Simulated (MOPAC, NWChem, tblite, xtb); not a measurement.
# A ladder of methods for C2H2ClSi (SMILES C#C[SiH]Cl)

C2H2ClSi has 6 atoms, charge 0, and is taken as a doublet. As SMILES, `C#C[SiH]Cl`. The coordinates come from a PBE0-D4/def2-TZVP relaxation.

```jsonl
{"atom": "C", "x (Å)": "0.7148", "y (Å)": "0.6432", "z (Å)": "-1.4924"}
{"atom": "C", "x (Å)": "0.3388", "y (Å)": "0.1737", "z (Å)": "-0.4434"}
{"atom": "Si", "x (Å)": "-0.0561", "y (Å)": "-0.6324", "z (Å)": "1.1206"}
{"atom": "Cl", "x (Å)": "-1.8138", "y (Å)": "-1.6766", "z (Å)": "0.9709"}
{"atom": "H", "x (Å)": "1.0328", "y (Å)": "1.0669", "z (Å)": "-2.4178"}
{"atom": "H", "x (Å)": "-0.1745", "y (Å)": "0.3612", "z (Å)": "2.2157"}
```

Quantity: the dipole moment, in D. The values are calculated.

```
                              level            kind  program  value (D)
                           GFN2-xTB  semi-empirical   tblite       1.19
                                PM7  semi-empirical    MOPAC       2.30
                           GFN0-xTB  semi-empirical      xtb       1.89
                           GFN1-xTB  semi-empirical      xtb       1.41
                         UHF/STO-3G    Hartree–Fock   NWChem       3.02
                          UHF/3-21G    Hartree–Fock   NWChem       3.24
                    UBLYP/def2-SVPD             GGA   NWChem       1.52
UB3LYP/6-31G* (spherical functions)   global hybrid   NWChem       1.99
UB3LYP/6-31G* (Cartesian functions)   global hybrid   NWChem       1.98
```

The values span 1.19 to 3.24 D. Spin contamination of the reference (⟨S²⟩ at least 0.1 too high) touches UHF/STO-3G, UHF/3-21G. Magnitudes only. Sets without polarisation functions give poor dipoles.

Wall time of the runs with 6 atoms in the input: NWChem (5 runs), 3.9 to 33 s each. They ran on one thread of various Arm Neoverse and Intel Xeon processors. The hosts were shared, so the times are rough.
